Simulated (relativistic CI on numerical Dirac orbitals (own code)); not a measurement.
## Sg XLIII: computed level list

Computed by Dirac-Coulomb-Breit CI, orbitals from a KLI potential per configuration, a model potential for QED, unscaled Slater integrals (own radial code, finite nucleus).

Configuration list (outside the closed core [Kr] 4d10): 4f14.5s2.5p2, 4f14.5s.5p3, 4f14.5s2.5p.5d, 4f14.5p4, 4f14.5s2.5d2, 4f14.5s2.5p.5f, 4f14.5s.5p2.5d, 4f14.5s2.5p.5g, 4f14.5s2.5f2, 4f14.5s.5p2.5f, 4f14.5p2.5d2, 4f12.5s2.5p4, 4f14.5s2.5d.5f, 4f14.5s.5p2.5g, 4f14.5p3.5d, 4f14.5s.5p.5d2, 4f13.5s2.5p3, 4f14.5s2.5p.6s, 4f14.5s2.5g2, 4f13.5s.5p4, 4f14.5s2.5d.6s, 4f14.5p2.5f2, 4f14.5s2.5p.6p, 4f14.5s2.5d.5g, 4f14.5p3.5f, 4f14.5s.5p.5d.5f, 4f14.5s2.5f.6s, 4f14.5p3.6s, 4f13.5s.5p3.5d, 4f14.5s.5p.5d.6s, 4f13.5s2.5p.5d2, 4f14.5s.5p2.6s, 4f13.5s2.5p2.5d, 4f14.5s2.5p.6d, 4f14.5p2.5g2, 4f14.5s2.5f.5g. Levels of other configurations are missing.

The lowest level is 4f14.5s2.5p2 3P_0, with 68 % of that term; Hund's rules for 4f14.5s2.5p2 give 3P with J = 0, in agreement.

| No. | Configuration | Term | J | E (eV) | % | Lifetime (s) | jj configuration (%) |
| --- | --- | --- | --- | --- | --- | --- | --- |
| 1 | 4f14.5s2.5p2 | 3P | 0 | 0.000 | 68 |  | 5p1/2^2 (100) |
| 2 | 4f14.5s2.5p2 | 3P | 1 | 180.920 | 100 | 3.00e-08 | 5p1/2 5p3/2 (100) |
| 3 | 4f14.5s2.5p2 | 1D | 2 | 184.269 | 65 | 1.09e-07 | 5p1/2 5p3/2 (100) |
| 4 | 4f14.5s.5p3 | 3P° | 2 | 279.240 | 48 | 2.28e-11 | 5s 5p3/2 (98) |
| 5 | 4f14.5s.5p3 | 3D° | 1 | 291.330 | 31 | 5.95e-13 | 5s 5p3/2 (96) |
| 6 | 4f14.5s2.5p.5d | 3F° | 2 | 331.038 | 75 | 2.18e-11 | 5p1/2 5d3/2 (99) |
| 7 | 4f14.5s2.5p.5d | 3D° | 1 | 345.320 | 50 | 1.72e-13 | 5p1/2 5d3/2 (96) |
| 8 | 4f14.5s2.5p2 | 3P | 2 | 367.903 | 65 | 4.44e-09 | 5p3/2^2 (99) |
| 9 | 4f14.5s2.5p.5d | 3P° | 2 | 371.178 | 47 | 1.21e-12 | 5p1/2 5d5/2 (98) |
| 10 | 4f14.5s2.5p.5d | 3F° | 3 | 371.672 | 50 | 1.58e-12 | 5p1/2 5d5/2 (99) |
| 11 | 4f14.5s2.5p2 | 1S | 0 | 375.433 | 68 | 4.26e-09 | 5p3/2^2 (99) |
| 12 | 4f14.5s.5p2.5d | 3D | 1 | 430.173 | 46 | 8.93e-12 | 5s 5p1/2^2 5d3/2 (99) |
| 13 | 4f14.5s.5p2.5d | 3D | 2 | 433.249 | 30 | 8.78e-12 | 5s 5p1/2^2 5d3/2 (98) |
| 14 | 4f14.5s.5p3 | 3D° | 2 | 455.897 | 50 | 1.43e-12 | 5s 5p1/2 5p3/2^2 (98) |
| 15 | 4f14.5s.5p3 | 3D° | 3 | 463.783 | 97 | 1.73e-12 | 5s 5p1/2 5p3/2^2 (97) |
| 16 | 4f14.5s.5p3 | 3P° | 0 | 468.128 | 97 | 8.72e-13 | 5s 5p1/2 5p3/2^2 (97) |
| 17 | 4f14.5s.5p2.5d | 3D | 3 | 468.341 | 36 | 1.50e-12 | 5s 5p1/2^2 5d5/2 (98) |
| 18 | 4f14.5s.5p2.5d | 3F | 2 | 474.285 | 27 | 1.45e-12 | 5s 5p1/2^2 5d5/2 (97) |
| 19 | 4f14.5s.5p3 | 3P° | 1 | 475.091 | 39 | 4.69e-13 | 5s 5p1/2 5p3/2^2 (97) |
| 20 | 4f14.5s.5p3 | 1D° | 2 | 475.962 | 72 | 3.46e-13 | 5s 5p1/2 5p3/2^2 (95) |
| 21 | 4f14.5s.5p3 | 3S° | 1 | 476.886 | 33 | 3.05e-13 | 5s 5p1/2 5p3/2^2 (98) |
| 22 | 4f14.5s2.5p.5d | 3D° | 2 | 524.129 | 50 | 2.03e-13 | 5p3/2 5d3/2 (94) |
| 23 | 4f14.5s2.5p.5d | 3P° | 0 | 525.734 | 96 | 2.44e-13 | 5p3/2 5d3/2 (96) |
| 24 | 4f14.5s2.5p.5d | 3F° | 3 | 525.961 | 48 | 2.65e-13 | 5p3/2 5d3/2 (97) |
| 25 | 4f14.5s2.5p.5d | 3P° | 1 | 526.011 | 56 | 2.35e-13 | 5p3/2 5d3/2 (96) |
| 26 | 4f14.5s2.5p.5d | 3F° | 4 | 548.396 | 99 | 9.31e-09 | 5p3/2 5d5/2 (99) |
| 27 | 4f14.5s2.5p.5f | 3G | 3 | 552.101 | 71 | 1.03e-12 | 5p1/2 5f5/2 (97) |
| 28 | 4f14.5s2.5p.5d | 3P° | 2 | 553.248 | 44 | 2.05e-12 | 5p3/2 5d5/2 (97) |
| 29 | 4f14.5s2.5p.5f | 3F | 2 | 557.280 | 45 | 1.00e-12 | 5p1/2 5f5/2 (97) |
| 30 | 4f14.5s2.5p.5d | 3D° | 3 | 563.626 | 61 | 6.38e-13 | 5p3/2 5d5/2 (96) |
| 31 | 4f14.5s2.5p.5f | 3D | 3 | 564.577 | 52 | 1.13e-12 | 5p1/2 5f7/2 (97) |
| 32 | 4f14.5s2.5p.5f | 3G | 4 | 564.599 | 42 | 1.40e-12 | 5p1/2 5f7/2 (98) |
| 33 | 4f14.5s2.5p.5d | 1P° | 1 | 565.774 | 63 | 1.03e-12 | 5p3/2 5d5/2 (97) |
| 34 | 4f14.5p4 | 3P | 2 | 573.806 | 61 | 3.99e-13 | 5p3/2^2 (90) |
| 35 | 4f13.5s2.5p3 | 3G | 5 | 576.118 | 52 |  | 4f7/2^7 5p3/2 (100) |
| 36 | 4f13.5s2.5p3 | 3D | 2 | 576.893 | 31 | 6.26e-10 | 4f7/2^7 5p3/2 (99) |
| 37 | 4f13.5s2.5p3 | 3F | 3 | 578.293 | 35 | 1.02e-09 | 4f7/2^7 5p3/2 (100) |
| 38 | 4f13.5s2.5p3 | 3F | 4 | 580.067 | 50 | 3.15e-09 | 4f7/2^7 5p3/2 (100) |
| 39 | 4f14.5p4 | 1S | 0 | 580.456 | 59 | 4.36e-13 | 5p3/2^2 (90) |
| 40 | 4f13.5s2.5p3 | 3D | 1 | 601.968 | 57 | 1.53e-10 | 4f5/2^5 4f7/2^8 5p3/2 (95) |
| 41 | 4f14.5s.5p2.5d | 5D | 0 | 602.672 | 82 | 5.83e-12 | 5s 5p1/2 5p3/2 5d3/2 (97) |
| 42 | 4f14.5s.5p2.5d | 5D | 1 | 603.253 | 48 | 7.92e-12 | 5s 5p1/2 5p3/2 5d3/2 (94) |
| 43 | 4f14.5s.5p2.5d | 5F | 2 | 603.402 | 42 | 2.03e-12 | 5s 5p1/2 5p3/2 5d3/2 (93) |
| 44 | 4f13.5s2.5p3 | 3G | 4 | 604.357 | 26 | 2.14e-09 | 4f5/2^5 4f7/2^8 5p3/2 (98) |
| 45 | 4f14.5s.5p2.5d | 5F | 3 | 605.641 | 33 | 8.37e-12 | 5s 5p1/2 5p3/2 5d3/2 (74) |
| 46 | 4f13.5s2.5p3 | 3F | 2 | 605.853 | 45 | 2.53e-11 | 4f5/2^5 4f7/2^8 5p3/2 (96) |
| 47 | 4f13.5s2.5p3 | 3F | 3 | 607.719 | 26 | 1.23e-11 | 4f5/2^5 4f7/2^8 5p3/2 (76) |
| 48 | 4f14.5s.5p2.5d | 3G | 4 | 613.382 | 30 | 1.26e-11 | 5s 5p1/2 5p3/2 5d3/2 (92) |
| 49 | 4f14.5s.5p2.5d | 3F | 2 | 619.018 | 63 | 4.25e-13 | 5s 5p1/2 5p3/2 5d3/2 (94) |
| 50 | 4f14.5s.5p2.5d | 3D | 3 | 620.791 | 31 | 2.46e-13 | 5s 5p1/2 5p3/2 5d3/2 (94) |
| 51 | 4f14.5s.5p2.5d | 3P | 1 | 621.582 | 22 | 2.58e-13 | 5s 5p1/2 5p3/2 5d3/2 (98) |
| 52 | 4f14.5s.5p2.5d | 3D | 2 | 622.187 | 31 | 2.21e-13 | 5s 5p1/2 5p3/2 5d3/2 (95) |
| 53 | 4f14.5s.5p2.5d | 3D | 1 | 623.787 | 39 | 2.93e-13 | 5s 5p1/2 5p3/2 5d3/2 (97) |
| 54 | 4f14.5s.5p2.5d | 3G | 3 | 624.488 | 40 | 2.94e-13 | 5s 5p1/2 5p3/2 5d3/2 (95) |
| 55 | 4f14.5s.5p2.5d | 3D | 1 | 632.922 | 45 | 1.52e-13 | 5s 5p1/2 5p3/2 5d3/2 (92) |
| 56 | 4f14.5s.5p2.5d | 5D | 4 | 633.505 | 47 | 5.00e-11 | 5s 5p1/2 5p3/2 5d5/2 (99) |
| 57 | 4f14.5s.5p2.5d | 3P | 0 | 636.102 | 76 | 1.61e-13 | 5s 5p1/2 5p3/2 5d3/2 (90) |
| 58 | 4f14.5s.5p2.5d | 3F | 2 | 636.359 | 33 | 1.34e-13 | 5s 5p1/2 5p3/2 5d3/2 (91) |
| 59 | 4f14.5s.5p2.5d | 3G | 5 | 642.361 | 61 | 3.93e-11 | 5s 5p1/2 5p3/2 5d5/2 (99) |
| 60 | 4f14.5s.5p2.5d | 3P | 2 | 642.740 | 35 | 1.11e-12 | 5s 5p1/2 5p3/2 5d5/2 (97) |
| 61 | 4f14.5s.5p2.5d | 3F | 3 | 647.774 | 43 | 1.00e-12 | 5s 5p1/2 5p3/2 5d5/2 (95) |
| 62 | 4f14.5s.5p2.5d | 3P | 1 | 651.523 | 38 | 9.31e-13 | 5s 5p1/2 5p3/2 5d5/2 (90) |
| 63 | 4f14.5s.5p2.5d | 3D | 3 | 651.536 | 59 | 7.58e-13 | 5s 5p1/2 5p3/2 5d5/2 (96) |
| 64 | 4f14.5s2.5p.6s | 3P° | 0 | 651.694 | 100 | 1.70e-13 | 5p1/2 6s (100) |
| 65 | 4f14.5s2.5p.6s | 3P° | 1 | 652.513 | 67 | 1.42e-13 | 5p1/2 6s (100) |
| 66 | 4f14.5s.5p3 | 3P° | 2 | 652.797 | 50 | 4.46e-13 | 5s 5p3/2^3 (98) |
| 67 | 4f14.5s.5p2.5d | 1G | 4 | 652.811 | 45 | 1.19e-12 | 5s 5p1/2 5p3/2 5d5/2 (94) |
| 68 | 4f14.5s.5p2.5f | 3F° | 2 | 653.345 | 44 | 7.27e-13 | 5s 5p1/2^2 5f5/2 (99) |
| 69 | 4f14.5s.5p2.5d | 1D | 2 | 653.495 | 35 | 8.92e-13 | 5s 5p1/2 5p3/2 5d5/2 (92) |
| 70 | 4f14.5s.5p2.5f | 3F° | 3 | 653.637 | 29 | 9.48e-13 | 5s 5p1/2^2 5f5/2 (96) |

Energies count from the lowest computed level; ° marks odd parity; lifetimes are radiative, by E1, M1, E2, M2 decay to levels of this space only; some are left blank where a channel outside the calculation adds to the decay or the decay crosses a small, uncertain gap. Filled j subshells are mostly left out of the jj labels.

The mean weight of the leading LS term, summed over parents, in these 70 levels is 52 %, and that of the leading jj configuration (from the same eigenvectors) 96 %, so jj coupling describes them better and the LS labels are nominal.

At this charge energies of transitions that change n are usually good to better than 1 %, and those within a shell (Δn = 0) to a few per cent.

LS names give the leading component of a level, which can be under half, so a name can repeat, a term be missing and a line seem to break the LS rules.

Cost: the calculation behind this took 4.9 s on one thread (processor not recorded).
